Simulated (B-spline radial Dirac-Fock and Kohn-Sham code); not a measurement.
Ra¹⁶⁺: M5-N67N67 lines in intermediate coupling

System: radium as Ra¹⁶⁺ in the configuration [Xe] 4f14 5d4.

Calculated with a B-spline atomic structure program, using Dirac-Fock ΔSCF + Breit + QED. The two-hole levels come from diagonalising the Coulomb interaction among the jj configurations; intensities are independent-particle Coulomb rates. Kinetic energies are from the vacuum level. Correlation and solid-state effects are left out. Open outer shells are spectators and are not coupled to the holes.

```
kinetic energy (eV)  J  leading jj holes (weight)  leading LS term (weight)
             2163.4  0                N6N6 (0.89)                ¹S0 (0.75)
             2174.8  2                N6N6 (0.88)                ¹D2 (0.49)
             2179.1  1                N6N7 (1.00)                ³P1 (1.00)
             2179.7  4                N6N6 (0.98)                ³H4 (0.63)
             2180.5  6                N6N7 (0.96)                ¹I6 (0.97)
             2182.2  2                N6N7 (0.80)                ³P2 (0.56)
             2182.6  0                N7N7 (0.89)                ³P0 (0.75)
             2186.7  3                N6N7 (1.00)                ³F3 (1.00)
             2187.1  4                N6N7 (0.98)                ³F4 (0.35)
             2188.7  5                N6N7 (1.00)                ³H5 (1.00)
             2190.2  2                N7N7 (0.91)                ¹D2 (0.50)
             2194.9  4                N7N7 (1.00)                ³F4 (0.60)
             2196.4  6                N7N7 (0.96)                ³H6 (0.97)
```

The intensity is shared as follows: 2180.5 eV 43.8 %, 2196.4 eV 20.7 %, 2194.9 eV 9.2 %, 2188.7 eV 9.2 %, 2187.1 eV 6.6 %, 2190.2 eV 3.7 %, 2186.7 eV 2.7 %, 2182.2 eV 1.2 %, 2174.8 eV 1.1 %, 2179.7 eV 0.6 %, 2182.6 eV 0.4 %, 2179.1 eV 0.3 %, 2163.4 eV 0.3 %.

The strongest line, by its leading LS label ¹I6, lies at 2180.5 eV. The mean weight of the leading component is 0.94 in jj and 0.74 in LS coupling, so jj labels describe these levels better.
